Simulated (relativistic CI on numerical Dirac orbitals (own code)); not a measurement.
# What each ingredient does to the levels of Fl92+

Base calculation: Dirac-Coulomb-Breit CI, KLI orbitals optimised for each configuration, model QED (radiative potential, 1s self-energy scaled to tabulated hydrogen-like ionisation energies up to Z = 110 and extrapolated), unscaled Slater integrals.

Configurations in the expansion (outside the closed core [Ne]): 3s²3p⁶3d⁴, 3s²3p⁵3d⁵, 3s²3p⁴3d⁶, 3s3p⁶3d⁵, 3p⁶3d⁶, 3s²3p⁶3d³4s, 3s3p⁵3d⁶, 3s²3p⁶3d³4p, 3s²3p⁴3d⁵4s, 3s²3p⁶3d³4d, 3s²3p⁵3d⁴4s, 3s²3p⁶3d³4f, 3s²3p⁶3d²4s², 3s²3p⁴3d⁵4p, 3s²3p⁵3d⁴4p, 3s²3p⁶3d²4s4p, 3s²3p⁶3d²4s4d, 3s²3p⁶3d³5s, 3s²3p⁵3d³4s², 3s²3p⁶3d²4p², 3s²3p⁶3d³5p, 3s²3p⁶3d²4p4d, 3s3p⁶3d⁴4s, 3s²3p⁵3d³4s4p, 3s²3p⁶3d³5d, 3s²3p⁶3d³5g, 3p⁶3d⁵4s. Levels of other configurations are missing.

The lowest level and the first level of each name with at least 55 % of one term (blank where a level has no safe partner in the second run):

| Level | Base (eV) | Shift (eV) |
| --- | --- | --- |
| 3s²3p⁶3d⁴ ³P0 | 0.00 | 0.00 |
| 3s²3p⁶3d⁴ ⁵D2 | 1075.46 | -2.55 |
| 3s²3p⁶3d⁴ ⁵D0 | 1078.32 | -1.98 |
| 3s²3p⁶3d⁴ ³H5 | 1085.52 | -3.15 |
| 3s²3p⁶3d⁴ ¹I6 | 1087.41 | -3.46 |
| 3s²3p⁶3d⁴ ³F4 | 1140.63 | -1.66 |
| 3s²3p⁶3d⁴ ¹S0 | 1203.09 | +0.58 |
| 3s²3p⁶3d⁴ ³H6 | 1634.81 | -3.92 |
| 3s²3p⁶3d⁴ ³G5 | 1636.88 | -3.44 |
| 3s²3p⁶3d⁴ ³P1 | 1688.35 | -1.59 |
| 3s²3p⁵3d⁵ ³P°0 | 1693.07 |  |

At this charge energies of transitions that change n are usually good to better than 1 %, and those within a shell (Δn = 0) to a few per cent.

(1) One thing was changed in a second run, which moved the levels as shown. Which?
A. P86 correlation estimate
B. QED terms removed
C. only the first configuration
D. Breit term removed
E. only the first 3 configurations

Answers

(1) C. Only the first configuration. With fewer configurations the levels that remain lose their mixing partners.

LS names give the leading component of a level, which can be under half, so a name can repeat, a term be missing and a line seem to break the LS rules.

Timing: of two timed runs behind this, the shorter needed 0.05 s of wall time and the longer 24 s, on one thread (processor not recorded).
